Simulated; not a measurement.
Gas-phase electronic energies from the program, PBE0-D4/def2-TZVP geometries. CCSD(T)/CBS is the MP2 limit (def2-TZVPP, def2-QZVPP) plus CCSD(T) − MP2 in def2-TZVPP, frozen cores. DFT in def2-TZVPP. B3LYP here is the variant with VWN-RPA as its local correlation; programs differ in this. def2 core potentials past Kr. For Sb outer-core shells are correlated without core-valence functions, which leaves a few kJ/mol of doubt a bond. Each species was taken in one conformer, which may not be the lowest.

Consider the formal exchange of groups at the Si–C bond: `CSC(F)[SiH3]` + `[CH3][SbH][OH]` → `[OH][SbH][SiH3]` + `CSC(C)F`.

**Question.** Is it downhill or uphill in electronic energy at CCSD(T)/CBS, and by how much? (An estimate is asked.)

**Answer.** The calculation gave: Downhill: ΔE = -6.9 kcal/mol.

**Question.** What do these levels give: PBE-D4, r2SCAN-D4, PBE0-D4, B3LYP-D4, ωB97X-V, PBE, r2SCAN, B3LYP, HF/def2-TZVPP, CCSD(T)/def2-TZVPP, SCS-MP2/def2-QZVPP, CCSD/CBS(def2)? (Best estimate.)

**Answer.** The calculation gave: PBE-D4 -8.4, r2SCAN-D4 -7.8, PBE0-D4 -9.1, B3LYP-D4 -7.5, ωB97X-V -7.7, PBE -8.3, r2SCAN -7.8, B3LYP -7.4, HF/def2-TZVPP -8.5, CCSD(T)/def2-TZVPP -6.9, SCS-MP2/def2-QZVPP -6.0, CCSD/CBS(def2) -7.2 kcal/mol.

Largest T1 diagnostic among the species: 0.014.

In def2-TZVPP, CCSD(T) changes the Hartree–Fock value by +1.5 kcal/mol (the triples alone add +0.2 kcal/mol) and MP2 changes it by +2.2 kcal/mol.

Wall-clock times of runs on species here (8 to 12 atoms): PBE-D4/def2-TZVPP single point (4 runs), 2.2 to 3.3 s each; r2SCAN-D4/def2-TZVPP single point (4 runs), 4.2 to 6.5 s each; MP2/def2-QZVPP single point (4 runs), 15 to 28 s each; CCSD(T)/def2-TZVPP single point (4 runs), 76 s to 4 min each. They ran on 2 to 4 threads of Arm Neoverse V1 or Arm Neoverse V2. The hosts were shared with other jobs. The program was a development build.
